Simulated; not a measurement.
Task: No23+, configuration [Xe] 4f14 5d10 6s1. Calculated with a radial shooting solver on a logarithmic mesh with Libxc functionals: scalar-relativistic Kohn-Sham, PBEsol, spin-polarised, spherical densities, finite nucleus; open shells are filled with parallel spins first (spin-orbit coupling, left out, can overturn this in heavy ions); Fermi nuclear charge, rms radius 5.9 fm (estimated from 0.836 A^(1/3) + 0.57 fm). Some entries of the table are withheld. Estimate them.

| orbital | occ. | eigenvalue (eV) | <r> (bohr) |
|---|---|---|---|
| 1s up | 1 | -150461.9 | 0.01162 |
| 1s down | 1 | -150461.7 | 0.01162 |
| 2s up | 1 | -29776.11 | 0.04871 |
| 2s down | 1 | -29776.00 | 0.04871 |
| 2p up | 3 | -23825.24 | 0.04692 |
| 2p down | 3 | -23825.14 | 0.04692 |
| 3s up | 1 | -8179.854 | 0.1261 |
| 3s down | 1 | -8179.747 | 0.1261 |
| 3p up | 3 | -6565.139 | 0.1328 |
| 3p down | 3 | -6565.034 | 0.1328 |
| 3d up | 5 | -5382.380 | 0.1216 |
| 3d down | 5 | -5382.278 | 0.1216 |
| 4s up | 1 | -2609.341 | 0.2697 |
| 4s down | 1 | -2609.189 | 0.2697 |
| 4p up | 3 | -2082.335 | 0.2951 |
| 4p down | 3 | -2082.166 | 0.2951 |
| 4d up | 5 | -1630.813 | 0.3042 |
| 4d down | 5 | -1630.629 | 0.3042 |
| 4f up | 7 | -1182.365 | 0.2918 |
| 4f down | 7 | -1182.186 | 0.2917 |
| 5s up | 1 | -1013.061 | 0.5336 |
| 5s down | 1 | -1012.705 | 0.5334 |
| 5p up | 3 | -834.5502 | 0.5962 |
| 5p down | 3 | -834.0575 | 0.5956 |
| 5d up | 5 | (1) | 0.6568 |
| 5d down | 5 | (2) | 0.6556 |
| 6s up | 1 | -515.9635 | 0.9584 |
| 6s down | 0 | -513.7346 | 0.9580 |

Result: 
(1) 5d up eigenvalue (eV): -667.1474
(2) 5d down eigenvalue (eV): -666.3851

Run time: the run behind this took 0.44 s of wall time on one thread (processor not recorded).
